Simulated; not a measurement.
Program: an electronic-structure code. Geometries: PBE0-D4/def2-TZVP. ΔE: electronic, gas phase. CBS: MP2 limit from def2 TZ/QZ plus the TZ coupled-cluster correction, frozen cores. This one scheme is used for every species. DFT in def2-TZVPP. B3LYP here is the variant with VWN-RPA as its local correlation; programs differ in this. One conformer a species, not always the lowest.

Consider the formal exchange of groups at the Si–O bond: `C[SiH](O)O[SiH3]` + `C=CCCO` → `C=C[SiH](C)O[SiH3]` + `OCCO`.

```tsv
level	ΔE (kcal/mol)	difference from CCSD(T)/CBS
PBE-D4	35.0	-3.2
r2SCAN-D4	37.6	-0.6
PBE0-D4	36.3	-1.9
B3LYP-D4	36.5	-1.7
ωB97X-V	36.8	-1.4
ωB97M-V	37.5	-0.7
B2PLYP	37.8	-0.4
PBE	35.1	-3.1
r2SCAN	37.6	-0.6
PBE0	36.4	-1.8
B3LYP	36.7	-1.5
HF/def2-TZVPP	38.0	-0.2
MP2/def2-TZVPP	39.7	1.5
SCS-MP2/def2-TZVPP	38.6	0.4
CCSD/def2-TZVPP	38.0	-0.2
CCSD(T)/def2-TZVPP	37.8	-0.4
HF/def2-QZVPP	38.2	0.0
MP2/def2-QZVPP	40.0	1.8
SCS-MP2/def2-QZVPP	39.0	0.8
HF/CBS(def2)	38.3	0.1
MP2/CBS(def2)	40.1	1.9
CCSD/CBS(def2)	38.4	0.2
CCSD(T)/CBS	38.2	0
```

Largest T1 diagnostic among the species: 0.011.

From PBE to PBE0 (25 % exact exchange), in def2-TZVPP and without D4, ΔE moves by +1.3 kcal/mol.

CCSD(T)/CBS has its own doubt, a few kJ/mol and more with outer-core shells, so smaller differences from it don't rank the levels.

Wall times of runs on species here (10 to 16 atoms): PBE0-D4/def2-TZVPP single point (4 runs), 2.8 to 8 s each on 2 to 4 threads, plus one NVIDIA H100 GPU for 2 of the runs; PBE0-D4/def2-TZVP vibrational analysis, 7.6 min on one NVIDIA H100 GPU, with 3 threads. They ran on AMD EPYC 7R13 or Arm Neoverse V1 (where recorded). Some hosts and some GPUs were shared with other jobs. The program was a development build.
